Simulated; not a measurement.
Reactions of AlFH$_{3}$NO, SMILES `[NH2][Al]([OH])[F]`.

Isolated molecules relaxed with PBE0-D4/def2-TZVP; ΔE leaves out vibrations. CBS: MP2 limit from def2 TZ/QZ plus the TZ coupled-cluster correction, frozen cores. This one scheme is used for every species. DFT in def2-TZVPP. Elements past krypton have def2 core potentials. For Se, Sn outer-core shells are correlated without core-valence functions, which leaves a few kJ/mol of doubt a bond. Scalar relativity is left out up to krypton. Each species was taken in one conformer, which may not be the lowest.

```csv
reaction,CCSD/CBS(def2) (kJ/mol),PBE0-D4 (kJ/mol),B2PLYP (kJ/mol),MP2/CBS(def2) (kJ/mol)
`[NH2][Al]([OH])[F]` + `CNC(C)C` → `C[NH][Al]([NH2])[OH]` + `CC(C)F`,111,104,106,121
`[NH2][Al]([OH])[F]` + `OP[SiH2][SeH]` → `[NH2][Al]([F])[PH]O` + `O[SiH2][SeH]`,23,22,21,25
`[NH2][Al]([OH])[F]` + `F[CH]([SiH3])[SnH3]` → `[NH2][AlH][OH]` + `F[SiH2][CH](F)[SnH3]`,49,49,49,51
`[NH2][Al]([OH])[F]` + NH₃ → `[NH2][Al]([NH2])[F]` + H₂O,43,42,48,44
`[NH2][Al]([OH])[F]` + `CCB(O)O[SiH3]` → `C[CH2][Al]([NH2])[F]` + `OB(O)O[SiH3]`,17,9,14,21
`[NH2][Al]([OH])[F]` + `O[SiH2][SiH](O)F` → `[NH2][Al]([OH])[OH]` + `O[SiH](F)[SiH2]F`,12,13,11,13
`[NH2][Al]([OH])[F]` + H₂O → `[OH][Al]([OH])[F]` + NH₃,-44,-44,-49,-44
`[NH2][Al]([OH])[F]` + `C=N[Si](N)(N)F` → `C=[N][Al]([NH2])[OH]` + `N[Si](N)(F)F`,13,13,11,17
`[NH2][Al]([OH])[F]` + `[SiH3][SiH2][SeH]` → `[OH][Al]([F])[SiH3]` + `N[SiH2][SeH]`,25,22,22,27
`[NH2][Al]([OH])[F]` + `BO` → `B[O][Al]([OH])[F]` + NH₃,-43,-38,-43,-42
```

(1) Give the CCSD(T)/CBS values in the same order. (Estimate.)

Largest T1 diagnostic: 0.014, for `BO`.

## Answers

(1) The calculation gave: 113, 23, 50, 43, 17, 12, -43, 15, 25, -41 kJ/mol.

Wall times of runs on species here (3 to 16 atoms): PBE0-D4/def2-TZVPP single point (28 runs), 0.2 to 22 s each on 2 to 4 threads, plus one NVIDIA H100 GPU for one of the runs; PBE0-D4/def2-TZVP vibrational analysis (23 runs), 0.8 s to 6.5 min each on 2 to 4 threads. They ran on various AMD EPYC, Arm Neoverse and Intel Xeon processors (where recorded). Some hosts and some GPUs were shared with other jobs. The program was a development build.
